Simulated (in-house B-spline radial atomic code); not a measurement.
**Response and correlation of Fr⁵⁺**

Closed shell [Xe] 4f14 5d10 6s2 (6p1/2)2. Computed with an all-electron radial atomic-structure program (B-spline basis): Dirac-Hartree-Fock, relativistic RPA (time-dependent Dirac-Hartree-Fock) for the response and second-order many-body perturbation theory for correlation, no-pair Dirac-Coulomb Hamiltonian, finite nucleus.

The shells are closed in jj coupling only; the real ground state mixes other jj configurations.

Command:
```bash
python run_mb.py task.json out
```
Settings (nuclear radius in fm, box in bohr, cutoff in hartree; a minus after a letter marks j = l - 1/2):
```
basis_form          2
Z                   87
core_configuration  [Xe] 4f14 5d10 6s2 6p-2
rms_radius          5.6951
mass_number         223
speed_of_light      137.036
box_radius          10.732
lmax                7
intervals           61
virtual_cutoff      189225.0
```

Cost of the run: 33 s on 1 thread of Arm Neoverse N1, with other jobs on the host.

```tsv
multipole (bohr³, bohr⁵, bohr⁷)	uncoupled	coupled RPA
dipole	6.2994	?
quadrupole	21.992	34.66
octupole	73.289	91.445
```

Task: What is the coupled dipole polarisability?

Result: 5.5835 atomic units, -11 % against the uncoupled value.

Task: Which subshells carry the dipole polarisability?

Result: 6p1/2 47.1 %, 6s1/2 40.0 %, 5d5/2 9.0 %.

Task: What does the dipole shielding factor come to?

Result: The dipole shielding factor is 0.942, against the exact N/Z = 82/87 = 0.943 of the non-relativistic theorem.

Dipole polarisability at imaginary frequency:

```csv
u (Eh),α(iu) (bohr³)
0,5.583
0.294,5.203
0.735,3.951
1.47,2.413
2.2,1.643
2.94,1.199
4.41,0.7271
5.88,0.4891
7.35,0.3533
10.3,0.2127
14.7,0.1238
22,0.06682
29.4,0.04253
44.1,0.02208
73.5,0.009208
147,0.002594
```

Task: What dispersion coefficients follow for two such ions (the dispersion part alone)?

Result: C6 = (3/π)∫α(iu)²du = 30.76 hartree·bohr⁶ and C8 = 600.5 hartree·bohr⁸.

Lowest J = 1 odd-parity excitations:

| energy (eV) | oscillator strength | leading channel | weight |
| --- | --- | --- | --- |
| 21.824 | 0.48 | 6s1/2 → p3/2 | 0.887 |
| 26.224 | 2.69 | 6p1/2 → d3/2 | 0.901 |
| 28.468 | 0.445 | 6p1/2 → s1/2 | 0.989 |
| 43 | 0.0788 | 6p1/2 → d3/2 | 0.986 |
| 43.969 | 0.0606 | 6p1/2 → s1/2 | 0.997 |
| 48.593 | 0.0324 | 6s1/2 → p1/2 | 0.961 |
| 51.09 | 0.00999 | 6s1/2 → p3/2 | 0.977 |
| 51.848 | 0.0107 | 6p1/2 → d3/2 | 0.972 |

Second-order correlation energy by the highest angular momentum of the excited pair (hartree): s -0.03584, p -0.3131, d -0.8522, f -1.881, g -1.557, h -0.5633, i -0.2596, k -0.1307.

Task: What is the second-order correlation energy at the partial-wave limit?

Result: The listed waves sum to -5.5935 hartree; extrapolating the increments as (l + 1/2)⁻⁴ gives -5.8607 hartree, -1.94 eV per electron.
